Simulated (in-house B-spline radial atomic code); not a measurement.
Radial electron density of Sg5+, [Rn] 5f14 6d1. Computed with an all-electron radial atomic-structure program (B-spline basis): scalar-relativistic (X2C) PBE, spin-polarised, spherical fractional occupations, Fermi nucleus of rms radius 5.96664 fm.

One-electron X2C: radii and densities carry no picture-change correction, so inner-shell <1/r> comes out high (for 1s by about 2 % at Z = 33, 5 % at 54, 10 % at 75, 30 % at 118) and <r> low.

Columns: r (bohr), 4πr²n(r) (electrons per bohr), bar.

```
0.000189    16.69 ###
0.000236    21.41 ####
0.000294    27.05 #####
0.000367    33.89 #######
0.000458    42.08 #########
0.000572    51.83 ##########
0.000714    63.26 #############
0.000891    76.47 ###############
 0.00111    91.31 ##################
 0.00139    108.1 ######################
 0.00173    125.4 #########################
 0.00216      143 #############################
  0.0027    159.5 ################################
 0.00337    172.8 ###################################
 0.00421      181 #####################################
 0.00525      182 #####################################
 0.00656    175.2 ###################################
 0.00818    162.1 #################################
  0.0102    147.4 ##############################
  0.0128    138.3 ############################
  0.0159    143.4 #############################
  0.0199    165.7 ##################################
  0.0248    196.4 ########################################
   0.031    217.6 ############################################
  0.0387    211.8 ###########################################
  0.0482    185.4 #####################################
  0.0602    169.9 ##################################
  0.0752    188.9 ######################################
  0.0938    214.4 ###########################################
   0.117    197.4 ########################################
   0.146    152.8 ###############################
   0.183    145.4 #############################
   0.228    164.2 #################################
   0.284    139.7 ############################
   0.355    84.62 #################
   0.443    62.41 #############
   0.553    63.49 #############
   0.691    52.94 ###########
   0.862    35.75 #######
    1.08    22.72 #####
    1.34    13.38 ###
    1.68    5.922 #
    2.09    1.939 
    2.61   0.4483 
    3.26  0.07519 
    4.07 0.008188 
    5.08 0.0004497 
    6.34 9.564e-06
```

On this grid the curve has 5 maxima, near 0.00525, 0.031, 0.0938, 0.228, 0.553 bohr.

The 5f up radial function P(r) = rR(r), positive near the nucleus:

```csv
r (bohr),P
0.0159,0.002027
0.0248,0.008913
0.0387,0.0355
0.0602,0.1199
0.0938,0.3208
0.146,0.5946
0.228,0.5751
0.355,-0.144
0.553,-1.034
0.862,-1.097
1.34,-0.5696
2.09,-0.1504
3.26,-0.01542
```

A run of the calculation behind this took 0.38 s (wall time) on one thread (processor not recorded).
